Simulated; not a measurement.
Program: an electronic-structure code.

input.yaml

```yaml
crystal:
  periodic: [false, false, false]
  atoms:
    - { symbol: Ge, position_ang: [-0.057116, -0.085952, -0.030778] }
    - { symbol: Cl, position_ang: [0.175246, -0.056835, 2.147981] }
    - { symbol: H, position_ang: [1.39442, -0.18288, -0.640478] }
    - { symbol: Cl, position_ang: [-1.009725, 1.632452, -0.812489] }
    - { symbol: H, position_ang: [-1.015443, -1.184318, -0.443666] }
basis:
  gaussian: { orbitals: def2-SVP }
hamiltonian:
  xc: b3lyp
md:
  timestep: 0.5
  n_steps: 25
  ensemble: npt_langevin
  temperature: 2000.0
  initial_velocities: maxwell_boltzmann
  seed: 770720
  masses: [{ species: H, mass: 2.014 }]
  pressure: 1.0
```

Launched with:

```bash
$ dft run input.yaml --threads 1 --pin off --max-ram 2048MiB --backend cpu --events-out ev --progress --plain --runs-dir out
```

**Question.** What does the program answer?

**Answer.** The program refused the input.

```
Error: invalid value for `basis.gaussian`: such a run doesn't read md.pressure; remove what it names
```

Run time: the B3LYP/def2-SVP dynamics run behind this (5 atoms in its input) lasted 0.02 s of wall time on one thread of Arm Neoverse V2. The host was shared, so the time is rough. The program was a development build.
